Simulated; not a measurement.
Md99+, 2 electrons, occupied as [He] (the NIST ground configuration). All-electron calculation, scalar-relativistic Kohn-Sham, PBE, spin-polarised, spherical densities, finite nucleus; Fermi nuclear charge, rms radius 5.89 fm (estimated from 0.836 A^(1/3) + 0.57 fm). Program: a radial shooting solver on a logarithmic mesh with Libxc functionals.

Radial electron density D(r) = 4 pi r^2 rho(r):

```
   r/bohr * D(r) (the largest magnitude, 129, reaches the edge; | marks zero)
 0.001029 |            *
 0.001188 |               *
 0.001373 |                  *
 0.001598 |                     *
 0.001845 |                        *
 0.002131 |                            *
 0.002461 |                                *
 0.002842 |                                    *
 0.003283 |                                        *
 0.003821 |                                             *
 0.004413 |                                                *
 0.005097 |                                                   *
 0.005886 |                                                     *
 0.006798 |                                                      *
 0.007914 |                                                     *
  0.00914 |                                                  *
  0.01056 |                                              *
  0.01219 |                                        *
  0.01408 |                                 *
  0.01639 |                         *
  0.01893 |                  *
  0.02186 |            *
  0.02525 |       *
  0.02916 |   *
  0.03394 | *
   0.0392 |*
  0.04527 *
```

D(r) has 1 maximum, at r = 0.00674 bohr.

Cost: the run behind this needed 0.06 s on one thread of Arm Neoverse N1. The host was shared, so the time is rough.
